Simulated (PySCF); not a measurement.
**Two-component Hartree-Fock for At⁴⁸⁺ (astatine, charge +48)**

Start: [Kr] 4d1; 4d3/2 filled at m_j = +3/2. Calculated with PySCF 2.14 in an uncontracted even-tempered set (16 s from 6.8 bohr⁻², ratio 2.8; 14 p from 8.9 bohr⁻², ratio 2.8; 9 d from 8.9 bohr⁻², ratio 2.8; 3 f from 32 bohr⁻², ratio 3): generalised Hartree-Fock with the X2C-1e Hamiltonian and a Gaussian nucleus; one run each with spin-orbit coupling (SO) switched off, then screened by Boettger's factors.

| spinor shell | electrons | ε, spin-free (eV) | ε, screened SO (eV) | weight of nominal j (screened SO) | rms radius, screened SO (bohr) |
| --- | --- | --- | --- | --- | --- |
| 1s1/2 | 2 | -98756.2 | -98706.6 | 1.000 | 0.0172 |
| 2s1/2 | 2 | -20082.9 | -20066.3 | 1.000 | 0.0694 |
| 2p1/2 | 2 | -17477.4 | -19371.7 | 1.000 | 0.0585 |
| 2p3/2 | 4 | -17477.4 | -16762.2 | 1.000 | 0.0671 |
| 3s1/2 | 2 | -6745.3 | -6739.1 | 1.000 | 0.175 |
| 3p1/2 | 2 | -5987.9 | -6431.9 | 1.000 | 0.167 |
| 3p3/2 | 4 | -5987.9 | -5814.5 | 1.000 | 0.183 |
| 3d3/2 | 4 | -5256.5 | -5332.5 | 1.000 | 0.159 |
| 3d5/2 | 6 | -5256.5 | -5200.5 | 1.000 | 0.163 |
| 4s1/2 | 2 | -3103.5 | -3101.2 | 1.000 | 0.367 |
| 4p1/2 | 2 | -2824.0 | -2969.5 | 1.000 | 0.361 |
| 4p3/2 | 4 | -2824.0 | -2766.4 | 1.000 | 0.386 |
| 4d3/2 | 1 | -2554.2 | -2578.4 | 1.000 | 0.368 |

| quantity | spin-free | screened SO |
| --- | --- | --- |
| E (hartree) | -21216.30553 | -21266.10033 |
| M_J | 3/2 | 3/2 |
| ⟨J²⟩ | 4.197 | 3.750 |
| ⟨L²⟩ | 6.001 | 6.151 |
| ⟨S²⟩ | 0.750 | 0.901 |

Each row is a mean over spinors that exchange with the open shell spreads, by up to 15.534 eV (4p1/2).

Breit and QED terms are absent; they matter most for the inner s and p1/2 levels.

Densities and radii are taken from the X2C orbitals without a picture-change correction, which distorts them close to the nucleus.

Without spin-orbit coupling the j labels of p, d and f shells carry no meaning; the spin-free column gives the mean over the occupied spinors of each nl shell, and its ⟨J²⟩ belongs to a mixture of degenerate components.
